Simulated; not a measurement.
The numbers below are computed, except where a source is named.
Cn I, 112 electrons, occupied as [Rn] 5f14 6d9.75 7s2 7p0.25 (fractional occupations, a model configuration).

Level of theory: scalar-relativistic Kohn-Sham, r2SCAN, spin-polarised, spherical densities, finite nucleus; open shells are filled with parallel spins first (spin-orbit coupling, left out, can overturn this in heavy ions); meta-GGA in the generalised Kohn-Sham scheme; Fermi nuclear charge, rms radius 6.07 fm (estimated from 0.836 A^(1/3) + 0.57 fm) (a radial shooting solver on a logarithmic mesh with Libxc functionals).

Energy parts (hartree):
total: -46915.1113
kinetic: 62086.8998
electron-nucleus: -125036.8115
Hartree: 16716.8153
exchange-correlation: -682.0149

Orbitals (lengths in bohr, moments of r in powers of bohr; r(max) is where P^2 peaks; r(90%) holds 90 % of the orbital's charge):
| orbital | occ. | eigenvalue (hartree) | r(max) | r(90%) |
|---|---|---|---|---|
| 1s up | 1 | -7068.323 | 0.005268 | 0.0187 |
| 1s down | 1 | -7068.323 | 0.005268 | 0.0187 |
| 2s up | 1 | -1440.411 | 0.03428 | 0.0652 |
| 2s down | 1 | -1440.410 | 0.03428 | 0.0652 |
| 2p up | 3 | -1082.165 | 0.03184 | 0.0685 |
| 2p down | 3 | -1082.164 | 0.03184 | 0.0685 |
| 3s up | 1 | -386.5642 | 0.09929 | 0.159 |
| 3s down | 1 | -386.5641 | 0.09929 | 0.159 |
| 3p up | 3 | -290.7989 | 0.1079 | 0.176 |
| 3p down | 3 | -290.7988 | 0.1079 | 0.176 |
| 3d up | 5 | -232.4757 | 0.08954 | 0.167 |
| 3d down | 5 | -232.4754 | 0.08954 | 0.167 |
| 4s up | 1 | -110.5680 | 0.2203 | 0.328 |
| 4s down | 1 | -110.5676 | 0.2203 | 0.328 |
| 4p up | 3 | -79.53333 | 0.2465 | 0.371 |
| 4p down | 3 | -79.53311 | 0.2465 | 0.371 |
| 4d up | 5 | -57.25032 | 0.2493 | 0.391 |
| 4d down | 5 | -57.24999 | 0.2494 | 0.391 |
| 4f up | 7 | -36.59053 | 0.2105 | 0.384 |
| 4f down | 7 | -36.59017 | 0.2105 | 0.384 |
| 5s up | 1 | -28.56637 | 0.4402 | 0.639 |
| 5s down | 1 | -28.56529 | 0.4402 | 0.639 |
| 5p up | 3 | -18.32517 | 0.5037 | 0.742 |
| 5p down | 3 | -18.32430 | 0.5037 | 0.742 |
| 5d up | 5 | -10.20529 | 0.5536 | 0.852 |
| 5d down | 5 | -10.20454 | 0.5536 | 0.852 |
| 6s up | 1 | -5.09918 | 0.8740 | 1.31 |
| 6s down | 1 | -5.09644 | 0.8738 | 1.31 |
| 5f up | 7 | -2.75345 | 0.6118 | 1.07 |
| 5f down | 7 | -2.75219 | 0.6118 | 1.07 |
| 6p up | 3 | -2.34792 | 1.062 | 1.67 |
| 6p down | 3 | -2.34270 | 1.062 | 1.67 |
| 7s up | 1 | -0.38545 | 2.059 | 3.55 |
| 7s down | 1 | -0.37796 | 2.059 | 3.54 |
| 6d up | 5 | -0.35052 | 1.386 | 2.64 |
| 6d down | 4.75 | -0.34348 | 1.385 | 2.64 |
| 7p up | 0.25 | -0.04011 | 3.311 | 7.84 |

The highest occupied level is 7p up at -1.091 eV. The density falls to 0.001 e/bohr^3 at r = 4.33 bohr. The electron density at the nucleus is 4.052e+07 e/bohr^3 (large components only).

Time and hardware: the calculation behind this took 0.37 s on one thread (processor not recorded).
